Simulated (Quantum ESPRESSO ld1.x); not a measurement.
Results of a calculation; reference values are marked as such.
Cf63+, 35 electrons, occupied as [Ar] 3d10 4s2 4p5. Code: ld1.x of Quantum ESPRESSO 7.5. Model: scalar-relativistic Kohn-Sham, revPBE, spin-unpolarised, spherical densities, point nucleus.

Radial electron density D(r) = 4 pi r^2 rho(r):

r (bohr)  D(r) (e/bohr)
0.001167          37.91
0.001316          43.48
0.001484          49.69
0.001673          56.54
0.001872          63.50
0.00211           71.53
0.002379          80.09
0.002683          89.05
0.003001          97.63
0.003383          106.9
0.003814          115.8
0.004301          124.2
0.00481           131.2
0.005424          137.4
0.006115          141.9
0.006895          144.5
0.007774          144.8
0.008695          143.3
0.009804          139.8
0.01105           135.3
0.01246           130.5
0.01394           127.1
0.01572           125.7
0.01772           128.0
0.01998           134.7
0.02235           144.8
0.0252            158.7
0.02841           173.5
0.03203           186.0
0.03583           192.6
0.0404            192.0
0.04555           183.2
0.05136           168.6
0.05744           154.1
0.06477           143.4
0.07302           142.1
0.08233           150.5
0.09283           163.9
0.1038            173.1
0.1171            171.1
0.132             153.4
0.1488            123.8
0.1665            93.89
0.1877            68.56
0.2116            54.32
0.2386            48.15
0.2669            43.74
0.3009            35.92
0.3393            24.93
0.3825            14.08
0.4279            6.727
0.4824            2.397
0.5439           0.6503
0.6133           0.1303
0.6859          0.02148
0.7734         0.002174
0.872         0.0001455

D(r) has 3 maxima, at r = 0.00747, 0.0379, 0.109 bohr, and minima at 0.0156, 0.0696 bohr, inside which lie 1.82, 10.68 electrons.

Run time: the calculation behind this took 1 s (wall time) on one thread of Intel Xeon at 2.6 GHz. The host was shared with other jobs, which can slow a run.
